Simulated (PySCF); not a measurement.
**Identify the compound**

Molecular formula: C₄H₂F₂O₃. Simulated spectra:

$^{1}$H NMR (300 MHz, computed): δ 6.47 (m, 1H), 4.20 (m, 1H).

$^{13}$C{$^{1}$H} NMR (computed): δ 164.7 (C, 2C), 117.2 (CH), 67.2 (CH).

How the numbers were obtained: structure optimised with GFN2-xTB, shieldings: GIAO PBE0/pcSseg-1, in PySCF 2.14.0 with density-fitted response routines (single conformer, relativity neglected, rapidly exchanging positions averaged, gas phase).

Referencing at the same level of theory: $^{1}$H, $^{13}$C vs TMS.

Problem. Which of these isomers gave the spectra?
A. O=C1OC(=O)C1C(F)F
B. O=C(O)C1=CC(F)(F)O1
C. O=C1C=COC(F)(F)O1

Solution. A. 

1. The formula gives 3 degrees of unsaturation (1 ring in the answer).
2. 3 carbon signals for 4 carbons: some carbons are equivalent by symmetry or fast rotation.
3. Carbon types of the structure: 2 × C, 2 × CH, which accounts for all hydrogens.
4. δC 164.7: anhydride carbonyl carbon; lone-pair donation from the attached heteroatom keeps it upfield of a ketone carbonyl.
5. δC 117.2: sp3 CH bonded to 2 F; 2 electronegative neighbours deshield it.
6. δC 67.2: sp3 CH α to a carbonyl.
7. δH 6.47: hydrogen on an sp3 CH bonded to 2 F; its carbon carries F, hence the downfield position.
8. δH 4.20: hydrogen on an sp3 CH α to a carbonyl.

The others: O=C(O)C1=CC(F)(F)O1 would give 4 carbon signals, not 3; O=C1C=COC(F)(F)O1 would give 4 carbon signals, not 3.

Splittings by $^{19}$F in the carbon and heteronuclear signals aren't shown, as no couplings were computed. Shifts are as computed. Against solution values, carbons near 30 ppm lie about +3 ppm off and those near 130 ppm about +5 ppm. Of 1211 compounds with measured shifts, 218 miss one by over three times the rms of a fit or turn the order of signals round; such compounds aren't used in these exercises. No couplings were computed; multiplicities are counted from neighbouring protons, with m where these are inequivalent, close in shift, in a saturated or five-membered ring or joined by F or P, and br s for small geminal =CH2 splittings.

Cost: 3 timed runs behind this (PBE0/pcSseg-1 NMR shielding; inputs of 11 atoms) needed 27 to 32 s of wall time each, on one thread (processor not recorded).
